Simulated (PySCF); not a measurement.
C5H12N2Si.
Structure used (PBE0-D3(BJ)/def2-SVP), in Å, numbered top down from 1:
```xyz
20
C5H12N2Si angstrom
C     -2.2378   -0.2262   -0.9025
C     -0.7436   -0.3338   -1.2074
N     -0.0479   -0.3131    0.0668
C      1.3231   -0.6728    0.0819
C      2.2695    0.0253    1.0090
C      2.3652    0.2676   -0.4692
Si    -0.9839    0.4991    1.2855
N     -2.3569    0.6704    0.2360
H     -2.6421   -1.2385   -0.6945
H     -2.7775    0.1653   -1.7818
H     -0.5294   -1.2688   -1.7550
H     -0.4219    0.5044   -1.8599
H      1.5212   -1.7430   -0.0823
H      3.0435   -0.5724    1.4967
H      1.8775    0.8375    1.6286
H      2.0070    1.2309   -0.8421
H      3.2159   -0.1488   -1.0155
H     -0.4594    1.8241    1.7549
H     -1.1721   -0.3247    2.5275
H     -3.2997    0.8500    0.5566
```

Method used: TDDFT wB97X-D/def2-SVPD, vertical, gas phase, core orbitals frozen in the response in PySCF 2.14.0, density-fitted response routines.

Transition dipole moments from the ground state, in atomic units and in the frame of the coordinates above (overall signs are arbitrary), for the states with f of 0.002 or more among the lowest 7:

```
state  E (eV)      μx      μy      μz
   S1   5.916  -0.019   0.224  -0.095
   S2   6.094   0.084  -0.072   0.157
   S3   6.257  -0.110   0.160  -0.001
   S4   6.708   0.078  -0.278   0.119
   S5   6.961   0.210  -0.081  -0.196
   S6   7.093  -0.075  -0.154  -0.232
   S7   7.168   0.084  -0.242   0.049
```

Problem. What oscillator strength does each state have?

Solution. f = (2/3) ΔE |μ|² with ΔE in hartree (27.2114 eV).

```csv
state,|μ|² (au),|μ| (D),f
S1,0.060,0.62,0.009
S2,0.037,0.49,0.006
S3,0.038,0.49,0.006
S4,0.098,0.79,0.016
S5,0.089,0.76,0.015
S6,0.083,0.73,0.014
S7,0.068,0.66,0.012
```

Problem. What angle do the transition dipoles of S5 and S7 make?

Solution. |cos θ| = |μa·μb| / (|μa| |μb|) = 0.35, so θ ≈ 69° (taken between 0 and 90°, since the signs are arbitrary).

All these states lie below the vertical ionisation energy of 7.96 eV (ΔSCF).

One conformer stands for the species.

Without π bonds the low states may be Rydberg-like; a valence basis with one diffuse set may place them up to an eV too high.

Timing: the TDDFT wB97X-D/def2-SVPD run behind this (20 atoms in its input) took 10 min of wall time on one thread of Intel Xeon at 2.5 GHz, with a peak memory of 1.2 GiB. The host was shared, so the time is rough.
